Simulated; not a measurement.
A structure drawn as `CB(F)[SiH3]`, with this starting geometry:

Cartesian coordinates in Å:
```
C 0.718 -0.078 1.303
B -0.165 -0.649 0.198
F -0.674 -1.978 0.342
Si -0.658 0.380 -1.342
H 0.315 0.862 1.744
H 0.898 -0.774 2.159
H 1.736 0.196 0.905
H -0.154 -0.316 -2.546
H 0.047 1.749 -1.295
H -2.063 0.609 -1.468
```

Charge 0, multiplicity 1.

(1) Does it keep its bonds when the program relaxes it at PBE-D4/def2-SVP and then PBE0-D4/def2-TZVP?

(2) Give the relaxed structure. (An estimate is asked.)

Atoms count as bonded under 1.1 times the sum of their covalent radii (H–H under 0.85 Å, pairs among N, O and F under 1.55 Å), and a drawn bond as lost past 1.3 times.

Answers

(1) Yes, every drawn bond is still there and no new one forms.

(2) Computed: 
Z-matrix (Å, degrees):
```
C
B 1 1.557
H 1 1.096 2 109.9
H 1 1.092 2 113.7 3 122.6
H 1 1.096 2 109.8 3 -114.9
F 2 1.332 1 118.9 3 -123.0
Si 2 2.045 1 124.9 3 57.2
H 7 1.490 2 110.4 1 -122.3
H 7 1.490 2 110.2 1 118.7
H 7 1.489 2 111.8 1 -1.7
```
The lowest mode is -23 cm⁻¹.

Wall times of runs on this molecule (10 atoms): PBE0-D4/def2-SVP single point, 1.3 s; PBE0-D4/def2-TZVP relaxation, 29 s; PBE0-D4/def2-TZVP vibrational analysis, 2.4 min. They ran on 2 threads (processor not recorded). The program was a development build.
